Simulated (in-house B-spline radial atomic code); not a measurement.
RPA and G0W0 for Bk⁴⁺, [Rn] 5f7, highest spin, as one setting changes: the share of exact exchange in the PBE hybrid start. A dash marks a level of low quasi-particle weight. Computed with an all-electron radial atomic-structure program (B-spline basis): all electrons, scalar-relativistic (spin-free one-electron X2C), finite nucleus, each spin shell either full or empty, empty states to l = 9 with an (l + 1/2)⁻⁴ tail; G0W0 by contour deformation at full frequency.

Without the two-electron picture change, the correlation of inner shells comes somewhat too large for so heavy an element.

| share of exact exchange in the PBE hybrid start | mean-field level (eV) | G0W0 level (eV) | RPA correlation (Eh) |
| --- | --- | --- | --- |
| 0 | -49.12 | 5f up -57.33 | -8.7754 |
| 0.1 | -50.13 | 5f up -57.41 | -8.7182 |
| 0.2 | -51.14 | 5f up -57.48 | -8.6626 |
| 0.3 | -52.16 | 5f up -57.52 | -8.6084 |
| 0.4 | ? | ? | ? |
| 0.5 | ? | ? | ? |
| 0.6 | -55.26 | 5f up -57.61 | -8.4538 |
| 0.7 | -56.30 | 5f up -57.62 | -8.4046 |
| 0.8 | -57.36 | 5f up -57.63 | -8.3565 |
| 0.9 | -58.42 | 5f up -57.63 | -8.3094 |
| 1 | -59.48 | 5f up -57.63 | -8.2633 |

Q: What belongs in the row for 0.5?

A: mean-field level (eV): -54.22; G0W0 level (eV): 5f up -57.59; RPA correlation (Eh): -8.5041.

Q: What belongs in the row for 0.4?

A: mean-field level (eV): -53.19; G0W0 level (eV): 5f up -57.56; RPA correlation (Eh): -8.5556.

Q: At what share of exact exchange does G0W0 leave the highest level unchanged?

A: Near 0.83, where the shift changes sign (-0.271 eV at 0.8, +0.784 eV at 0.9).

Cost: 8 timed runs behind this took 17 to 18 s of wall time each (median 18 s), on one thread (processor not recorded).
